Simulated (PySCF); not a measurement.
Dipole response of Mt⁶⁹⁺ (meitnerium, charge +69)

[Kr] 4d4, high-spin 5D determinant. Computed with PySCF 2.14 in an even-tempered Gaussian basis (17 s from 12 bohr⁻², ratio 2.5; 14 p from 16 bohr⁻², ratio 2.5; 8 d from 16 bohr⁻², ratio 2.5; 4 f from 68 bohr⁻², ratio 2.7; 3 g from 100 bohr⁻², ratio 2.7), with the spin-free X2C one-electron Hamiltonian (Gaussian nucleus). Coupled (time-dependent) response in atomic units; α is the mean over directions.

```
method  mean α (bohr³)                  α xx, yy, zz  C₆ (like pair)      S(−4)
  PBE0        0.004970  0.005195, 0.005195, 0.004520       0.0006174  7.023e-06
```

S(−4) is the Cauchy moment in α(ω) = α(0) + S(−4) ω² + …

Spin-orbit coupling is absent.

α(iu) at PBE0:

```csv
u (hartree),α(iu) (bohr³)
0,0.004970
3.00,0.004908
6.00,0.004732
12.0,0.004165
18.0,0.003521
24.0,0.002951
30.0,0.002493
45.0,0.001741
60.0,0.001319
90.0,0.0008789
150,0.0005134
```

For an ion, C₆ is the dispersion term alone; charge-induced terms of lower order in 1/R come first.

The components differ because the open shell of this determinant is not spherical; for a pure term their mean is the scalar polarisability.

Spin-orbit coupling is strong in this species (close to jj coupling), so the high-spin LS determinant is a model state, not a physical level.
